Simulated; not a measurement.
Reactions of CH₇ClO₃Si₂, SMILES `O[SiH](O)C[SiH](O)Cl`.

Gas-phase electronic energies from the program, PBE0-D4/def2-TZVP geometries. CCSD(T)/CBS adds triple-zeta CCSD(T) − MP2 to the extrapolated MP2 energy (def2 sets, frozen cores). This one scheme is used for every species. Elements past krypton have def2 core potentials. For Sn outer-core shells are correlated without core-valence functions, which leaves a few kJ/mol of doubt a bond. One conformer a species, not always the lowest.

(1) Order these by ΔE at CCSD(T)/CBS, lowest first. (An estimate is asked.)
A. `O[SiH](O)C[SiH](O)Cl` + `C[O][SnH]([Cl])[Cl]` → `O[SiH](O)C[SiH](Cl)Cl` + `C[O][SnH]([OH])[Cl]`
B. `O[SiH](O)C[SiH](O)Cl` + HCl → `O[SiH](Cl)Cl` + `C[SiH](O)O`
C. `O[SiH](O)C[SiH](O)Cl` + `O[SiH](O)O` → `O[SiH](O)O[SiH](O)Cl` + `C[SiH](O)O`
D. `O[SiH](O)C[SiH](O)Cl` + NH₃ → `N[SiH](O)Cl` + `C[SiH](O)O`
E. `O[SiH](O)C[SiH](O)Cl` + `C=C[SiH](O)[SiH2]O` → `C=C[Si@H](O)[Si@@H](O)Cl` + `O[SiH2]C[SiH](O)O`
F. `O[SiH](O)C[SiH](O)Cl` + `N[SiH](O)Cl` → `O[SiH](O)N[SiH](O)Cl` + `C[SiH](O)Cl`
G. `O[SiH](O)C[SiH](O)Cl` + `O[SiH3]` → `O[SiH2][SiH](O)Cl` + `C[SiH](O)O`

Largest T1 diagnostic: 0.013, for `C[O][SnH]([OH])[Cl]`.

Answers

(1) C (-1.01 eV), B (-0.67 eV), F (-0.51 eV), D (-0.32 eV), E (+0.16 eV), G (+0.55 eV), A (+0.87 eV).

Wall-clock times of runs on species here: PBE0-D4/def2-TZVP vibrational analysis (8 runs), 1.5 s to 3.1 min each. They ran on 2 to 4 threads of AMD EPYC 7R13 or Arm Neoverse V1 (where recorded). Some shared hosts; development build.
